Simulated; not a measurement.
Reactions of BFH4OSSi, SMILES `OB(F)[SiH2]S`.

Gas-phase electronic energies from the program, PBE0-D4/def2-TZVP geometries. CCSD(T)/CBS adds triple-zeta CCSD(T) − MP2 to the extrapolated MP2 energy (def2 sets, frozen cores). This one scheme is used for every species. Functionals use def2-TZVPP. Elements past krypton have def2 core potentials. For Ge, Sn outer-core shells are correlated without core-valence functions, which leaves a few kJ/mol of doubt a bond. Scalar relativity is left out up to krypton. One conformer a species, not always the lowest.

```tsv
reaction	CCSD(T)/CBS(def2) (kJ/mol)
`OB(F)[SiH2]S` + `C=CS[SiH3]` → `OB(F)S[SiH3]` + `C=C[SiH2]S`	?
`OB(F)[SiH2]S` + `OCO[SiH3]` → `O[SiH2]B(O)F` + `[SiH3]OCS`	?
`OB(F)[SiH2]S` + `[SiH3][AlH][Cl]` → `FB[SiH2]S` + `O[SiH2][AlH][Cl]`	84
`OB(F)[SiH2]S` + `NS` → `NB(O)F` + `S[SiH2]S`	?
`OB(F)[SiH2]S` + `C[O][SnH3]` → `S[SiH2][SnH3]` + `COB(O)F`	-161
`OB(F)[SiH2]S` + `CO[SiH3]` → `CO[SiH2]S` + `OB(F)[SiH3]`	-7
`OB(F)[SiH2]S` + `CCl` → `FB(CCl)[SiH2]S` + H₂O	138
`OB(F)[SiH2]S` + CH₃SH → `CS[SiH2]S` + `OBF`	-92
`OB(F)[SiH2]S` + `BNC` → `BN(C)[SiH2]S` + `OBF`	-63
`OB(F)[SiH2]S` + `BC[NH][GeH3]` → `OB(F)[NH][GeH3]` + `BC[SiH2]S`	-245
```

(1) Fill in the missing values. (An estimate is asked.)

Largest T1 diagnostic: 0.014, for `OB(F)[SiH3]`.

## Answers

(1) The calculation gave: `OB(F)[SiH2]S` + `C=CS[SiH3]` → `OB(F)S[SiH3]` + `C=C[SiH2]S`: -128.0 kJ/mol; `OB(F)[SiH2]S` + `OCO[SiH3]` → `O[SiH2]B(O)F` + `[SiH3]OCS`: -33.8 kJ/mol; `OB(F)[SiH2]S` + `NS` → `NB(O)F` + `S[SiH2]S`: -280.8 kJ/mol.

Wall times of runs on species here (3 to 13 atoms): PBE0-D4/def2-TZVPP single point (30 runs), 0.2 to 6 s each on 2 to 4 threads; PBE0-D4/def2-TZVP vibrational analysis (25 runs), 0.8 s to 3.6 min each on 2 to 4 threads, plus one NVIDIA H100 GPU for one of the runs. They ran on various AMD EPYC, Arm Neoverse and Intel Xeon processors (where recorded). Some hosts and some GPUs were shared, and the program was a development build.
